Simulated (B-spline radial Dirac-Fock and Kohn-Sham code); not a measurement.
Lr⁷⁺: photoemission with 200 eV photons

System: Lr⁷⁺, configuration 1s2 2s2 2p6 3s2 3p6 3d10 4s2 4p6 4d10 4f14 5s2 5p6 5d10 5f10 6s2 6p6.

Model: a relativistic central-field model (Hartree-Slater potential of the initial state, Latter tail, multipole expansion of the photon field, Dirac-Fock thresholds). Program: a radial finite-basis atomic code. The asymmetry parameter β is from the dipole term alone. Kinetic energies are from the vacuum level. Open shells are spread statistically over j, without multiplet splitting.

```csv
subshell,electrons,binding (eV),kinetic (eV),σ (kb),β
5f5/2,4.29,124.8,75.23,599,0.98
5f7/2,5.71,121.6,78.42,620,1.15
6s,2,180.7,19.31,56.3,-0.65
6p1/2,2,147.3,52.75,125,1.36
6p3/2,4,122.0,78.04,148,-0.48
```

Branching ratios of the spin-orbit partners (statistical value in brackets): 5f 1.04 (1.33), 6p 1.19 (2.00).

Values without a named source are computed, but for edge energies of neutral atoms, which are taken from tables.
